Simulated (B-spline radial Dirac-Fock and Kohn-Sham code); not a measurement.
## Relativistic shifts of the levels of Th

System: the free thorium atom in the configuration 1s2 2s2 2p6 3s2 3p6 3d10 4s2 4p6 4d10 4f14 5s2 5p6 5d10 6s2 6p6 6d2 7s2.

Both columns are ΔSCF binding energies of the configuration average from an atomic code on a B-spline grid: non-relativistic Hartree-Fock with a point nucleus, and Dirac-Fock with a finite nucleus and the Coulomb interaction alone, averaged over the two j levels with weights 2j+1.

```
shell  Hartree-Fock (eV)  Dirac-Fock (eV)  shift (eV)  shift (%)
   1s            96548.6         110332.2   +13783.58     +14.28
   2s            16797.0          20579.2    +3782.20     +22.52
   2p            16211.5          17506.2    +1294.70      +7.99
   3s             4254.7           5219.7     +965.02     +22.68
   3p             3970.5           4336.7     +366.19      +9.22
   3d             3445.4           3412.2      -33.21      -0.96
   4s             1094.3           1349.5     +255.25     +23.33
   4p              963.3           1053.0      +89.64      +9.31
   4d              721.2            705.6      -15.63      -2.17
   4f              385.4            347.7      -37.76      -9.80
   5s              251.8            308.0      +56.19     +22.32
   5p              199.6            213.9      +14.32      +7.17
   5d              107.5            98.82       -8.67      -8.06
   6s              44.10            53.81       +9.71     +22.02
   6p              27.27            28.20       +0.93      +3.41
   6d               7.10             5.16       -1.94     -27.37
   7s               4.47             5.43       +0.96     +21.43
```

Relativity binds 1s, 2s, 2p, 3s, 3p, 4s, 4p, 5s, 5p, 6s, 6p, 7s more strongly, among those listed most of all 4s in relative terms, and 3d, 4d, 4f, 5d, 6d more weakly, because the contracted s and p shells screen the nucleus better.

Values without a named source are computed, but for edge energies of neutral atoms, which are taken from tables.
